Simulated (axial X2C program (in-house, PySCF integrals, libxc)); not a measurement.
Values are calculated unless marked as measured or tabulated.
**BkH⁺: input and output of an open-shell CI run**

Program: an in-house all-electron X2C program for linear molecules (integrals from PySCF).

Input and command:
```json
{"zs": [97, 1], "q": 1, "bas": ["dyall-v3z", "dyall-v3z"], "r0": 1.85, "metal": 0, "shells": [[3, [0, 1, 2, 3], 9], [0, [0], 0]], "fix": 0, "emax": 2.2, "nroots": 4}
```
```bash
python soci.py task.json out
```

Keys: zs atomic numbers; q charge; bas basis sets; r0 starting distance in Å; metal index of the metal atom; shells open shells as [l, |m| values, electrons]; fix electron count of the first shell held; emax energy window in eV; nroots roots for each Ω.

Output at R = 2.027 Å:

```
average of configuration f9 s0
basis functions 230  fitting functions 1044
iter      average energy  largest gradient
   1     -32132.497211638   2.57e+01
   2     -32133.280342798   7.83e-01
   3     -32133.287906719   8.51e-02
   4     -32133.290071340   2.44e-01
   5     -32133.290483454   1.63e-02
   6     -32133.290496584   3.86e-03
   7     -32133.290500252   7.15e-03
   8     -32133.290500736   3.23e-04
   9     -32133.290500786   2.84e-04
  10     -32133.290500806   2.13e-04
  11     -32133.290500811   1.27e-04
  12     -32133.290500813   2.20e-05
  13     -32133.290500813   2.64e-05
  14     -32133.290500813   1.22e-05
converged
CI levels
2*Omega        energy/Eh    cm-1   g(par)  dipole/D  leading shell counts
   15    -32133.53352350        0  19.561   -4.765  {'9 0': 1.0}
   13    -32133.53184879      368  16.861   -4.736  {'9 0': 1.0}
   11    -32133.53044462      676  14.209   -4.696  {'9 0': 1.0}
    9    -32133.52922167      944  11.578   -4.666  {'9 0': 1.0}
    7    -32133.52818855     1171   8.970   -4.654  {'9 0': 1.0}
    5    -32133.52738251     1348   6.387   -4.655  {'9 0': 1.0}
    3    -32133.52683297     1468   3.824   -4.662  {'9 0': 1.0}
    1    -32133.52655534     1529   1.273   -4.668  {'9 0': 1.0}
   13    -32133.50558217     6132  16.518   -4.718  {'9 0': 1.0}
   11    -32133.50433743     6406  13.770   -4.673  {'9 0': 1.0}
    9    -32133.50298951     6701  11.089   -4.671  {'9 0': 1.0}
    7    -32133.50192411     6935   8.634   -4.663  {'9 0': 1.0}
    5    -32133.50118838     7097   6.236   -4.652  {'9 0': 1.0}
    3    -32133.50070481     7203   3.780   -4.649  {'9 0': 1.0}
    1    -32133.50045237     7258   1.267   -4.650  {'9 0': 1.0}
   11    -32133.49757989     7889  14.103   -4.677  {'9 0': 1.0}
    9    -32133.49699743     8017  11.515   -4.720  {'9 0': 1.0}
    7    -32133.49661261     8101   8.881   -4.708  {'9 0': 1.0}
    5    -32133.49593714     8249   6.270   -4.697  {'9 0': 1.0}
    3    -32133.49517676     8416   3.734   -4.681  {'9 0': 1.0}
    1    -32133.49458346     8546   1.245   -4.670  {'9 0': 1.0}
    1    -32133.49210992     9089   1.173   -4.674  {'9 0': 1.0}
    3    -32133.49156385     9209   3.607   -4.672  {'9 0': 1.0}
    5    -32133.49097603     9338   6.179   -4.652  {'9 0': 1.0}
    7    -32133.49048051     9447   8.916   -4.616  {'9 0': 1.0}
    9    -32133.48976145     9605  11.717   -4.642  {'9 0': 1.0}
   11    -32133.48360382    10956  15.012   -4.657  {'9 0': 1.0}
   15    -32133.45707955    16778  16.530   -4.759  {'9 0': 1.0}
   13    -32133.45602330    17009  14.347   -4.681  {'9 0': 1.0}
```

Dipoles in the output refer to the first atom as origin, so for this ion they depend on that choice.

There is no dynamic correlation: spin–orbit spacings and, for f shells, spacings inside one term are the most reliable numbers, splittings between terms come out too wide, and energies between configurations are not reliable, so the lowest level need not be the ground state of the molecule. At most 4 roots were kept for each Ω > 0 (twice that for Ω = 0) within 2.2 eV of the lowest, so higher up levels can be missing between those listed; levels with Ω > 0 are doubly degenerate and listed once, Ω = 0 levels singly. States that fill the shells left empty in the average are placed too high.

The calculation behind this (2 atoms in its input) needed 1.9 s of wall time on one thread of Arm Neoverse V2. The host was shared with other jobs.
